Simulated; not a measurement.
Born–Oppenheimer molecular dynamics of CH₉OPSi₂ (14 atoms, charge 0, multiplicity 1). It starts from a relaxed structure.

All numbers below come from RKS PBE-D4/STO-3G.

```
ensemble        : NVT, Langevin thermostat
time step       : 1 fs
steps asked     : 100
set temperature : 300 K
friction        : 0.005 /fs
seed            : 494157
```

Frames 5 fs apart, positions in Å, forces in eV/Å.

Velocities at 10 fs (Å/ps):

```
C -0.58 1.67 2.36
Si -0.98 1.55 2.12
P -0.51 -4.44 0.97
Si -0.64 -1.89 -0.10
O 0.31 3.92 -3.44
H -0.17 2.66 17.79
H -22.56 -8.97 17.77
H -3.47 -1.41 -7.56
H 8.43 5.99 7.33
H 15.96 0.20 -0.07
H -12.49 17.33 12.27
H -6.21 -1.93 7.46
H 15.52 -7.86 -7.16
H 6.03 -6.40 -25.23
```

```xyz
14
Properties=species:S:1:pos:R:3:forces:R:3 time_fs=10 energy_less_start_eV=0.270 T=144
C -1.798 0.810 -0.174 0.31 -0.44 0.69
Si -0.336 -0.404 -0.310 -1.17 -0.04 -0.88
P -0.341 -1.784 1.475 -0.99 0.09 -0.34
Si 1.635 0.664 -0.567 0.69 -1.63 0.78
O 2.119 1.655 0.778 0.03 1.04 -0.69
H -2.766 0.298 -0.053 0.02 -0.10 -0.12
H -1.644 1.398 0.741 -0.12 0.30 0.15
H -1.887 1.514 -1.005 0.10 0.14 -0.40
H -0.531 -1.107 -1.619 0.07 0.09 0.79
H 0.385 -2.663 0.687 0.90 -0.80 -0.21
H -1.523 -2.541 1.090 0.41 0.75 0.18
H 2.576 -0.486 -0.779 -0.21 0.69 0.12
H 1.664 1.414 -1.795 0.01 0.59 -0.16
H 2.345 1.018 1.544 -0.04 -0.67 0.10
14
Properties=species:S:1:pos:R:3:forces:R:3 time_fs=15 energy_less_start_eV=0.267 T=150
C -1.797 0.816 -0.158 -0.58 0.01 0.95
Si -0.347 -0.398 -0.301 -0.47 0.54 1.02
P -0.344 -1.806 1.478 1.42 0.46 -0.56
Si 1.635 0.647 -0.565 -0.21 0.48 -0.31
O 2.121 1.681 0.757 0.30 -0.62 0.27
H -2.771 0.306 0.002 0.21 -0.24 -0.56
H -1.726 1.401 0.796 0.40 0.19 -0.82
H -1.901 1.484 -1.043 0.12 -0.10 0.51
H -0.492 -1.100 -1.528 -0.31 -0.69 -0.84
H 0.495 -2.722 0.711 -0.78 0.28 0.56
H -1.549 -2.424 1.137 -0.47 -0.47 -0.48
H 2.539 -0.452 -0.742 0.73 -0.49 0.00
H 1.741 1.418 -1.818 -0.23 -0.02 0.45
H 2.371 0.924 1.445 -0.15 0.66 -0.20
14
Properties=species:S:1:pos:R:3:forces:R:3 time_fs=20 energy_less_start_eV=0.234 T=172
C -1.801 0.814 -0.128 -0.13 -0.52 -0.44
Si -0.363 -0.390 -0.287 0.18 -0.94 -0.33
P -0.341 -1.828 1.476 -0.89 1.13 0.06
Si 1.637 0.632 -0.562 0.55 -0.08 -0.19
O 2.119 1.696 0.738 -0.12 -0.20 -0.53
H -2.758 0.282 -0.055 -0.17 -0.11 0.18
H -1.702 1.471 0.729 0.08 0.32 0.71
H -1.885 1.459 -1.003 0.10 0.27 -0.49
H -0.514 -1.191 -1.542 -0.19 0.42 0.58
H 0.477 -2.763 0.822 -0.13 -0.50 -0.50
H -1.621 -2.375 1.067 0.88 -0.15 0.03
H 2.631 -0.463 -0.694 -0.22 0.31 0.04
H 1.772 1.438 -1.761 -0.27 0.06 -0.23
H 2.378 0.921 1.354 0.33 -0.01 1.12
14
Properties=species:S:1:pos:R:3:forces:R:3 time_fs=25 energy_less_start_eV=0.197 T=169
C -1.804 0.806 -0.099 0.00 1.32 -0.51
Si -0.381 -0.392 -0.278 0.94 -0.96 0.19
P -0.347 -1.841 1.474 -0.11 0.47 -0.13
Si 1.641 0.620 -0.565 0.48 -0.16 0.37
O 2.116 1.704 0.717 0.26 -0.82 0.74
H -2.769 0.266 -0.056 0.02 0.28 0.35
H -1.675 1.538 0.742 -0.31 -0.89 -0.17
H -1.842 1.470 -1.000 -0.07 -0.50 0.25
H -0.578 -1.201 -1.482 -0.21 0.14 -0.04
H 0.400 -2.875 0.836 0.00 0.28 -0.25
H -1.553 -2.388 0.982 -0.23 -0.24 0.14
H 2.697 -0.418 -0.642 -0.37 0.12 -0.20
H 1.737 1.459 -1.738 -0.17 0.06 -0.41
H 2.403 0.970 1.424 -0.25 0.89 -0.33
14
Properties=species:S:1:pos:R:3:forces:R:3 time_fs=30 energy_less_start_eV=0.234 T=149
C -1.804 0.811 -0.085 -0.04 -0.36 0.03
Si -0.393 -0.399 -0.266 0.98 -0.71 0.53
P -0.355 -1.850 1.468 -0.30 -0.61 -0.62
Si 1.649 0.609 -0.564 -0.59 1.08 -0.09
O 2.112 1.706 0.703 -0.27 1.02 -0.66
H -2.771 0.299 0.035 -0.04 -0.02 -0.14
H -1.682 1.471 0.769 0.11 0.46 0.43
H -1.822 1.412 -0.995 -0.31 0.41 -0.29
H -0.703 -1.180 -1.435 -0.05 -0.21 -0.57
H 0.330 -2.926 0.787 0.25 0.79 0.10
H -1.533 -2.447 0.932 -0.29 0.21 0.47
H 2.694 -0.369 -0.648 0.44 -0.72 -0.34
H 1.646 1.468 -1.796 0.05 -0.58 0.76
H 2.375 1.132 1.500 0.07 -0.75 0.39
14
Properties=species:S:1:pos:R:3:forces:R:3 time_fs=35 energy_less_start_eV=0.233 T=165
C -1.802 0.813 -0.071 -0.43 0.64 0.88
Si -0.398 -0.415 -0.247 0.06 -0.85 -1.02
P -0.366 -1.860 1.456 -1.01 0.00 0.18
Si 1.648 0.608 -0.558 0.27 -1.73 1.12
O 2.108 1.713 0.689 0.28 0.41 0.78
H -2.783 0.319 0.106 0.33 -0.05 -0.28
H -1.661 1.476 0.823 0.01 -0.08 -0.78
H -1.889 1.421 -1.001 0.00 -0.02 0.52
H -0.845 -1.173 -1.465 0.62 0.37 0.54
H 0.343 -2.831 0.738 0.54 -0.26 -0.37
H -1.584 -2.473 0.982 0.31 0.31 0.39
H 2.727 -0.442 -0.722 -0.75 0.62 -0.05
H 1.559 1.401 -1.731 0.14 0.65 -0.81
H 2.343 1.175 1.564 -0.37 -0.01 -1.10
14
Properties=species:S:1:pos:R:3:forces:R:3 time_fs=40 energy_less_start_eV=0.223 T=191
C -1.805 0.817 -0.044 0.14 0.20 0.07
Si -0.403 -0.437 -0.231 0.09 0.99 0.03
P -0.379 -1.870 1.449 1.46 0.04 0.49
Si 1.646 0.601 -0.546 -1.16 0.30 -0.74
O 2.110 1.731 0.676 -0.08 0.80 -0.88
H -2.763 0.315 0.113 -0.30 -0.31 0.39
H -1.627 1.507 0.788 -0.11 0.15 0.33
H -1.984 1.441 -0.930 0.43 0.05 -0.32
H -0.830 -1.119 -1.409 0.13 -0.57 -0.87
H 0.458 -2.758 0.652 -0.83 0.20 0.49
H -1.599 -2.470 1.139 -0.45 -0.51 -0.55
H 2.652 -0.416 -0.813 0.27 -0.15 0.02
H 1.502 1.450 -1.761 0.23 -0.40 0.58
H 2.275 1.161 1.492 0.19 -0.77 0.97
14
Properties=species:S:1:pos:R:3:forces:R:3 time_fs=45 energy_less_start_eV=0.328 T=151
C -1.805 0.826 -0.015 -0.30 -0.45 0.16
Si -0.405 -0.456 -0.215 -0.30 1.15 -1.37
P -0.386 -1.875 1.447 -0.53 0.00 1.25
Si 1.637 0.598 -0.537 -1.25 0.26 -1.08
O 2.118 1.755 0.665 0.22 -1.13 0.96
H -2.753 0.256 0.166 0.41 0.56 0.22
H -1.612 1.539 0.806 -0.19 -0.31 0.22
H -2.001 1.460 -0.894 0.28 -0.20 -0.35
H -0.739 -1.153 -1.488 0.23 0.18 0.46
H 0.432 -2.674 0.634 -0.12 -0.91 -0.14
H -1.667 -2.542 1.213 1.06 0.29 -0.46
H 2.611 -0.421 -0.911 0.34 -0.07 0.25
H 1.479 1.441 -1.739 0.08 -0.25 0.32
H 2.218 1.090 1.485 0.05 0.89 -0.45
14
Properties=species:S:1:pos:R:3:forces:R:3 time_fs=50 energy_less_start_eV=0.269 T=184
C -1.808 0.829 0.018 1.02 -0.35 -0.23
Si -0.411 -0.465 -0.210 -0.07 1.21 -0.95
P -0.394 -1.880 1.458 1.53 -0.40 0.54
Si 1.616 0.592 -0.539 -0.05 -0.86 0.14
O 2.127 1.763 0.660 -0.06 -0.62 -0.36
H -2.714 0.288 0.268 -0.88 -0.21 -0.06
H -1.607 1.498 0.869 0.14 0.17 -0.09
H -1.963 1.428 -0.902 -0.04 -0.10 0.30
H -0.622 -1.163 -1.497 -0.16 0.15 0.33
H 0.380 -2.744 0.600 -0.29 0.01 0.63
H -1.568 -2.568 1.176 -0.80 -0.26 -0.54
H 2.625 -0.448 -0.953 -0.38 0.60 0.57
H 1.468 1.398 -1.698 -0.12 0.58 -0.84
H 2.168 1.137 1.478 0.18 0.08 0.55
14
Properties=species:S:1:pos:R:3:forces:R:3 time_fs=55 energy_less_start_eV=0.231 T=189
C -1.801 0.814 0.054 -0.65 -0.97 0.79
Si -0.417 -0.458 -0.214 0.51 0.65 0.24
P -0.393 -1.889 1.475 -0.59 -1.11 -0.34
Si 1.596 0.585 -0.543 -0.96 1.72 -0.34
O 2.135 1.757 0.657 -0.10 -0.49 -0.08
H -2.776 0.328 0.345 0.69 0.21 -0.59
H -1.581 1.472 0.917 0.26 0.18 -0.39
H -1.946 1.394 -0.861 -0.20 0.44 -0.11
H -0.536 -1.151 -1.477 -0.51 -0.21 -0.34
H 0.296 -2.837 0.664 0.43 0.11 0.25
H -1.593 -2.580 1.039 0.29 0.68 0.38
H 2.587 -0.391 -0.881 0.66 -0.60 -0.03
H 1.442 1.445 -1.773 0.17 -0.62 0.89
H 2.152 1.211 1.546 0.00 0.02 -0.32
14
Properties=species:S:1:pos:R:3:forces:R:3 time_fs=60 energy_less_start_eV=0.232 T=196
C -1.798 0.791 0.099 0.48 1.17 -0.75
Si -0.419 -0.442 -0.222 0.75 -1.00 -0.45
P -0.391 -1.908 1.491 -0.50 -0.22 -0.61
Si 1.574 0.591 -0.548 0.64 -0.37 1.65
O 2.145 1.743 0.654 -0.15 0.12 -0.40
H -2.772 0.379 0.330 -0.59 -0.62 0.42
H -1.503 1.492 0.904 -0.14 -0.24 0.05
H -1.970 1.431 -0.791 0.19 -0.14 0.07
H -0.541 -1.163 -1.535 -0.42 0.40 0.78
H 0.313 -2.930 0.785 0.20 0.32 -0.02
H -1.600 -2.462 0.961 0.01 0.06 0.45
H 2.637 -0.425 -0.800 -0.44 0.29 0.00
H 1.440 1.406 -1.698 0.08 0.61 -0.99
H 2.137 1.263 1.569 -0.10 -0.39 -0.21
14
Properties=species:S:1:pos:R:3:forces:R:3 time_fs=65 energy_less_start_eV=0.255 T=201
C -1.789 0.794 0.130 -0.79 0.20 -0.25
Si -0.413 -0.430 -0.234 0.44 -0.92 1.21
P -0.392 -1.934 1.499 0.03 0.97 -0.38
Si 1.553 0.598 -0.544 0.94 0.38 -0.22
O 2.153 1.724 0.644 -0.21 0.28 -0.26
H -2.801 0.348 0.360 1.05 0.27 0.08
H -1.462 1.471 0.934 -0.29 -0.15 0.39
H -1.946 1.463 -0.731 -0.01 -0.04 -0.27
H -0.635 -1.106 -1.486 -0.35 -0.28 -0.45
H 0.370 -2.975 0.885 -0.24 0.25 -0.37
H -1.614 -2.364 0.948 -0.27 -0.66 0.14
H 2.615 -0.430 -0.737 -0.43 0.22 -0.13
H 1.464 1.428 -1.760 0.16 -0.27 0.24
H 2.070 1.208 1.528 0.00 -0.25 0.26
```

Of the whole run (100 fs, mean temperature of the second half 194 K): The mean temperature of the second half is 35 % below the set value. A run of 0.1 ps of so small a system gives no equilibrium averages. Limits of this set-up: minimal basis.

Time of the run: 6.7 min on 1 thread of Intel(R) Xeon(R) Platinum 8259CL CPU @ 2.50GHz (Skylake/Cascade Lake) (shared host), peak memory 0.12 GiB.
